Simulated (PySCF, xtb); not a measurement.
1-chloro-4,4,4-trifluorobuta-1,2-diene (C4H2ClF3), SMILES FC(F)(F)C=C=CCl.

GFN2-xTB run with xtb at its own geometry gives an orbital gap of 4.05 eV and a dipole moment of 3.06 D.

The structure is a stationary point at PBE0-D3(BJ)/def2-SVP.

Task: What does PBE/def2-TZVP in PySCF give? (The exact figures need the calculation; the answer reports its results.)

Result: gap 4.28 eV (levels -6.69 and -2.41 eV), dipole 1.81 D.
